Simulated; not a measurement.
Consider the ligand exchange at a Ge–N bond: `C[N]([GeH3])[SiH2]F` + `N[SiH](O)F` → `O[SiH](F)[NH][GeH3]` + `CN[SiH2]F`.

Computed with an electronic-structure code on PBE0-D4/def2-TZVP structures; ΔE is electronic, products minus reactants. CBS: MP2 limit from def2 TZ/QZ plus the TZ coupled-cluster correction, frozen cores. This one scheme is used for every species. DFT in def2-TZVPP. B3LYP here is the variant with VWN-RPA as its local correlation; programs differ in this. HSE06 is defined as in plane-wave codes. For Ge outer-core shells are correlated without core-valence functions, which leaves a few kJ/mol of doubt a bond. Scalar relativity is left out up to krypton. Each species was taken in one conformer, which may not be the lowest.

```csv
level,ΔE (kcal/mol),difference from CCSD(T)/CBS
LDA (SPW92),0.3,0.1
PBE-D4,-0.2,-0.4
BLYP-D4,-0.2,-0.4
r2SCAN-D4,-0.3,-0.5
B97M-V,-0.3,-0.5
PBE0-D4,-0.4,-0.6
B3LYP-D4,-0.5,-0.7
r2SCAN0-D4,-0.5,-0.7
HSE06-D4,-0.4,-0.6
BHLYP-D4,-0.8,-1.0
CAM-B3LYP-D4,-0.8,-1.0
ωB97X-V,-0.6,-0.8
ωB97M-V,-0.4,-0.6
B2PLYP,-0.6,-0.8
PBE-QIDH,-0.3,-0.5
revPBE,-1.1,-1.3
BLYP,-1.3,-1.5
r2SCAN,-0.4,-0.6
PBE0,-0.9,-1.1
B3LYP,-1.3,-1.5
r2SCANh,-0.5,-0.7
r2SCAN0,-0.6,-0.8
HSE06,-0.8,-1.0
BHLYP,-1.5,-1.7
CAM-B3LYP,-1.2,-1.4
LC-ωPBE,-1.0,-1.2
RPA@PBE/def2-TZVPP,0.1,-0.1
HF/def2-SVP,-3.1,-3.3
MP2/def2-SVP,-0.8,-1.0
CCSD(T)/def2-SVP,-1.1,-1.3
HF/def2-TZVPP,-2.4,-2.6
MP2/def2-TZVPP,0.6,0.4
SCS-MP2/def2-TZVPP,0.0,-0.2
CCSD(T)/def2-TZVPP,0.1,-0.1
HF/def2-QZVPP,-2.4,-2.6
MP2/def2-QZVPP,0.6,0.4
SCS-MP2/def2-QZVPP,0.0,-0.2
HF/CBS(def2),-2.4,-2.6
MP2/CBS(def2),0.7,0.5
CCSD/CBS(def2),-0.2,-0.4
CCSD(T)/CBS,0.2,0
```

Largest T1 diagnostic among the species: 0.012.

Leaving LDA and LC-ωPBE aside and taking each functional with its dispersion term where it has one, the values, not all of them listed here, spread over 0.9 kcal/mol, from BHLYP-D4 to revPBE-D4. LDA lies +1.0 kcal/mol from PBE without D4. The D4 term adds +0.8 kcal/mol with B3LYP and +0.4 kcal/mol with PBE0; it sums over pairs of atoms, weighted by their polarisabilities, and B3LYP, whose exchange is more repulsive, gets the larger term. At CCSD(T), def2-SVP lies −1.3 kcal/mol from the extrapolated value and def2-TZVPP −0.1 kcal/mol.

CCSD(T)/CBS has its own doubt, a few kJ/mol and more with outer-core shells, so smaller differences from it don't rank the levels.

Wall-clock times of runs on species here (8 to 13 atoms): BLYP-D4/def2-TZVPP single point (4 runs), 2.3 to 8 s each on 2 threads, plus one NVIDIA H100 GPU for one of the runs; BHLYP-D4/def2-TZVPP single point (4 runs), 2.5 to 13 s each on 2 threads, plus one NVIDIA H100 GPU for one of the runs; B97M-V/def2-TZVPP single point (4 runs), 8.1 to 25 s each on 2 threads, plus one NVIDIA H100 GPU for one of the runs; PBE0-D4/def2-TZVP vibrational analysis (4 runs), 80 s to 3.2 min each on 2 threads, plus one NVIDIA H100 GPU for 2 of the runs. The processor was AMD EPYC 7R13 (where recorded). Some hosts and some GPUs were shared with other jobs. The program was a development build.
